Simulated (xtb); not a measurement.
Cl$_{5}$W, doublet, at a GFN2-xTB geometry (such geometries of metal compounds can be far from the true shape) (the multiplicity is a formal guess).

Here is a job for xtb.
```
$ xtb mol.xyz --gfn 1 --uhf 1 --ohess --json

# file mol.xyz
6

W     -0.00000000    -0.00000000    -0.00000000
Cl     1.86471109    -0.42629472    -1.13039827
Cl     0.91139822    -0.99847101     1.87998987
Cl    -0.91139822     0.99847101    -1.87998987
Cl    -1.65420871    -1.48326246     0.01417471
Cl    -0.21050239     1.90955718     1.11622355
```

Problem. Give the zero-point energy at the level GFN1-xTB run with xtb.

Solution. 3.0 kcal/mol, from the real modes only: the optimisation ended on a symmetric (D3h) saddle point, not a minimum

Problem. Give the harmonic frequencies (imaginary ones negative) at the level GFN1-xTB.

Solution. -214, -214, 83, 83, 148, 156, 156, 228, 228, 305, 349, 392 cm⁻¹. The two imaginary modes show that this structure is a saddle point. In it the unpaired electron is spread evenly over two degenerate orbitals.

Problem. Estimate the total energy at the end of the optimisation that GFN1-xTB returns for this input.

Solution. -23.7345 Eh, at the saddle point and not at a minimum
